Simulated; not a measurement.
Correlation energies from several functionals, in hartree. Species: Lu+ [Xe] 4f14 6s2; Og [Rn] 5f14 6d10 7s2 7p6; Mc [Rn] 5f14 6d10 7s2 7p3; Rn3+ [Hg] 6p3; Rb22+ [Ne] 3s2 3p3. Method: non-relativistic Kohn-Sham, LDA (Slater exchange, Perdew-Wang correlation), spin-polarised, spherical densities, point nucleus; computed with a radial shooting solver on a logarithmic mesh with Libxc functionals. Every spin shell is full or empty, so the densities are truly spherical. Functionals are evaluated on that one density, not self-consistently.

functional,Lu+,Og,Mc,Rn3+,Rb22+
PW92,-7.1835,-12.886,-12.518,-8.8252,-1.6094
Wigner,-3.7783,-6.4051,-6.1793,-4.4472,-0.74749
PBE,-4.1648,-7.8570,-7.6173,-5.1949,-0.63554
PBEsol,-4.6782,-8.7228,-8.4605,-5.8121,-0.75784
P86,-4.6957,-8.7833,-8.5151,-5.8376,-0.84434
TPSS,-4.1654,-7.8512,-7.6093,-5.1903,-0.64250
revTPSS,-4.2046,-7.9058,-7.6621,-5.2313,-0.65179
SCAN,-4.2356,-7.9100,-7.6722,-5.2248,-0.65241
B95,-5.1759,-9.8551,-9.5411,-6.4843,-0.91404

Timing: 5 timed runs behind this took 0.12 to 0.39 s of wall time each (median 0.32 s), on one thread (processor not recorded).
